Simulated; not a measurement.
Results of a calculation; reference values are marked as such.
The nobelium ion No39+, 63 electrons, occupied as [Kr] 4d10 4f14 5s2 5p1 (the NIST ground configuration). Code: a radial shooting solver on a logarithmic mesh with Libxc functionals. Model: scalar-relativistic Kohn-Sham, SCAN, spin-polarised, spherical densities, finite nucleus; open shells are filled with parallel spins first (spin-orbit coupling, left out, can overturn this in heavy ions); meta-GGA in the generalised Kohn-Sham scheme; Fermi nuclear charge, rms radius 5.9 fm (estimated from 0.836 A^(1/3) + 0.57 fm).

Radial electron density D(r) = 4 pi r^2 rho(r):

r (bohr)   D(r) (e/bohr)  spin D(r)
0.0009424          36.29  -0.000149
0.001227           48.84  -0.000113
0.001598           64.46  0.0000494
0.002064           82.41   0.000494
0.002688           103.0    0.00162
0.003472           123.1    0.00409
0.004521           140.8    0.00957
0.005839           151.4     0.0204
0.007604           152.3     0.0420
0.009901           143.8     0.0807
0.01279            133.5      0.140
0.01665            134.0      0.220
0.02151            154.8      0.289
0.02801            188.9      0.291
0.03618            206.3      0.177
0.04712            188.0     0.0168
0.06135            162.5     0.0748
0.07925            175.7      0.419
0.1032             200.6      0.513
0.1333             170.9     0.0608
0.1736             128.7      0.253
0.2242             139.5       1.06
0.292              132.7      0.352
0.3802             73.14      0.321
0.4911             27.76       2.51
0.6395             7.939       2.28
0.826              1.256      0.578
1.076            0.05830     0.0353
1.389          0.0006537   0.000480

D(r) has 4 maxima, at r = 0.00680, 0.0362, 0.104, 0.251 bohr, and minima at 0.0145, 0.0644, 0.184 bohr, inside which lie 1.80, 10.67, 30.58 electrons.

Time and hardware: the run behind this took 0.26 s of wall time on one thread (processor not recorded).
